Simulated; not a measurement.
Reaction (isomerisation): `O=C[SiH]([SiH3])[SiH3]` → `[SiH3][SiH]1OC[SiH2]1`

Program: an electronic-structure code. Geometries: PBE0-D4/def2-TZVP. ΔE: electronic, gas phase. CCSD(T)/CBS is the MP2 limit (def2-TZVPP, def2-QZVPP) plus CCSD(T) − MP2 in def2-TZVPP, frozen cores. DFT in def2-TZVPP. B3LYP here is the variant with VWN-RPA as its local correlation; programs differ in this. One conformer a species, not always the lowest.

| level | ΔE (kJ/mol) | difference from CCSD(T)/CBS |
| --- | --- | --- |
| PBE0-D4 | -85.6 | -1.8 |
| ωB97X-V | -84.4 | -0.6 |
| B2PLYP | -75.8 | 8.0 |
| r2SCAN | -80.3 | 3.5 |
| PBE0 | -85.3 | -1.5 |
| B3LYP | -69.8 | 14.0 |
| MP2/def2-TZVPP | -88.6 | -4.8 |
| SCS-MP2/def2-TZVPP | -79.9 | 3.9 |
| CCSD(T)/def2-TZVPP | -77.7 | 6.1 |
| SCS-MP2/def2-QZVPP | -83.6 | 0.2 |
| CCSD(T)/CBS | -83.8 | 0 |

Largest T1 diagnostic among the species: 0.016.

In def2-TZVPP, CCSD(T) changes the Hartree–Fock value by −11.7 kJ/mol (the triples alone add +1.6 kJ/mol) and MP2 changes it by −22.6 kJ/mol. From PBE to PBE0 (25 % exact exchange), in def2-TZVPP and without D4, ΔE moves by −12.9 kJ/mol.

CCSD(T)/CBS has its own doubt, a few kJ/mol and more with outer-core shells, so smaller differences from it don't rank the levels.

Wall times of runs on species here (13 atoms): PBE0-D4/def2-TZVPP single point (2 runs), 4.8 to 4.9 s each; MP2/def2-QZVPP single point (2 runs), 34 to 37 s each; PBE0-D4/def2-TZVP relaxation (2 runs), 49 to 83 s each; CCSD(T)/def2-TZVPP single point (2 runs), 4.7 min each. They ran on 4 threads of Arm Neoverse V1. The hosts were shared with other jobs. The program was a development build.
